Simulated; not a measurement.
Computed with an electronic-structure code on PBE0-D4/def2-TZVP structures; ΔE is electronic, products minus reactants. CBS: MP2 limit from def2 TZ/QZ plus the TZ coupled-cluster correction, frozen cores. This one scheme is used for every species. Functionals use def2-TZVPP. HSE06 is defined as in plane-wave codes. def2 core potentials past Kr. For Sn outer-core shells are correlated without core-valence functions, which leaves a few kJ/mol of doubt a bond. One conformer a species, not always the lowest.

Reaction (stannylene formation by 1,1-elimination): `[CH3][SnH]([NH2])[F]` → `[CH3][Sn][F]` + NH₃

Task: Is it downhill or uphill in electronic energy at CCSD(T)/CBS, and by how much? (An estimate is asked.)

Result: The calculation gave: Uphill: ΔE = +6.1 kcal/mol.

Task: What do these levels give: LDA (SPW92), r2SCAN0-D4, HSE06-D4, r2SCAN, r2SCANh, HF/def2-TZVPP? (Best estimate.)

Result: Computed: LDA (SPW92) 8.5, r2SCAN0-D4 6.5, HSE06-D4 4.7, r2SCAN 4.7, r2SCANh 5.2, HF/def2-TZVPP 3.5 kcal/mol.

Largest T1 diagnostic among the species: 0.015.

In def2-TZVPP, CCSD(T) changes the Hartree–Fock value by +3.0 kcal/mol (the triples alone add +0.8 kcal/mol) and MP2 changes it by +2.7 kcal/mol. The D4 term adds +2.4 kcal/mol with B3LYP and +1.3 kcal/mol with PBE0; it sums over pairs of atoms, weighted by their polarisabilities, and B3LYP, whose exchange is more repulsive, gets the larger term. From PBE to PBE0 (25 % exact exchange), in def2-TZVPP and without D4, ΔE moves by +3.6 kcal/mol.

B3LYP here is the variant with VWN-RPA as its local correlation; programs differ in this.

Wall-clock times of runs on species here (4 to 10 atoms): PBE0-D4/def2-TZVPP single point (3 runs), 0.46 to 2.2 s each; r2SCAN0-D4/def2-TZVPP single point (3 runs), 0.86 to 3.9 s each; CCSD(T)/def2-TZVPP single point (3 runs), 1.6 s to 2.2 min each; PBE0-D4/def2-TZVP vibrational analysis (3 runs), 7.5 s to 1.8 min each. They ran on 2 to 4 threads of AMD EPYC 7R13 or Arm Neoverse V1 (where recorded). Some hosts were shared, so the times are rough. The program was a development build.
